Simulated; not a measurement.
Bk+, 96 electrons, occupied as [Rn] 5f9 7s1. Calculated with a radial shooting solver on a logarithmic mesh with Libxc functionals: Dirac Kohn-Sham, BLYP, spin-unpolarised, spherical densities, point nucleus; open shells are shared between the two j in proportion to 2j + 1; speed of light set to 411.108 atomic units (3 times the physical value, a model run).

Spin-orbit splittings of the eigenvalues, e(l+1/2) - e(l-1/2), with zeta = 2 splitting/(2l+1) and mean radii in bohr:

| shell | occ. | splitting (eV) | zeta (eV) | <r> j=l-1/2 | <r> j=l+1/2 |
|---|---|---|---|---|---|
| 2p | 6 | 394.6 | 263.1 | 0.05354 | 0.05460 |
| 3p | 6 | 90.41 | 60.27 | 0.1503 | 0.1521 |
| 3d | 10 | 24.64 | 9.856 | 0.1314 | 0.1320 |
| 4p | 6 | 23.95 | 15.96 | 0.3348 | 0.3384 |
| 4d | 10 | 5.999 | 2.400 | 0.3326 | 0.3337 |
| 4f | 14 | 1.800 | 0.5142 | 0.3168 | 0.3174 |
| 5p | 6 | 5.979 | 3.986 | 0.7105 | 0.7182 |
| 5d | 10 | 1.256 | 0.5024 | 0.7892 | 0.7922 |
| 5f | 9 | 0.1931 | 0.05518 | 1.129 | 1.133 |
| 6p | 6 | 0.8559 | 0.5706 | 1.767 | 1.793 |

Run time: the calculation behind this needed 0.21 s on one thread (processor not recorded).
